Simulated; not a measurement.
The numbers below are computed, except where a source is named.
Ac LXXII, 18 electrons, occupied as [Ar].

Code: a radial shooting solver on a logarithmic mesh with Libxc functionals. Model: Dirac Kohn-Sham, BLYP, spin-unpolarised, spherical densities, finite nucleus; Fermi nuclear charge, rms radius 5.6697 fm.

Energy parts (Ry):
total: -39553.5265
kinetic: 49607.6002
electron-nucleus: -92508.5341
Hartree: 3811.5401
exchange-correlation: -464.1326

Orbitals (lengths in bohr, moments of r in powers of bohr; <r^-3> diverges for s and p1/2; r(max) is where P^2 peaks; r(90%) holds 90 % of the orbital's charge):
orbital  occ.  eigenvalue (Ry)  <1/r>  r(90%)  <r^-3>    r(max)  small-component weight
1s1/2       2        -8289.788  115.6  0.0265       -  0.008616                1.18e-01
2s1/2       2        -1877.733  29.28  0.0929       -   0.05086                2.80e-02
2p1/2       2        -1829.953  29.18  0.0807       -   0.03658                2.80e-02
2p3/2       4        -1587.347  22.12  0.0932   31930   0.04502                2.42e-02
3s1/2       2        -737.4835  11.43   0.214       -    0.1386                1.08e-02
3p1/2       2        -719.2389  11.34   0.204       -    0.1279                1.07e-02
3p3/2       4        -655.0787  9.416   0.224    9166    0.1430                9.67e-03

The highest occupied level is 3p3/2 at -8912.8 eV. The electron density at the nucleus is 4.826e+06 e/bohr^3. For comparison, the ionisation energy in NIST's Atomic Spectra Database is 8970 eV (theoretical). In exact Kohn-Sham theory the highest level is minus the ionisation energy, but local and semilocal functionals leave it too shallow, through self-interaction and a potential that decays too fast; potentials with the right tail come closer. Summed over all electrons, <r^2> = 0.2282 bohr^2, which gives a Langevin (diamagnetic) susceptibility term of -0.181 x 10^-6 cm^3/mol.

Timing: the run behind this needed 0.06 s on one thread (processor not recorded).
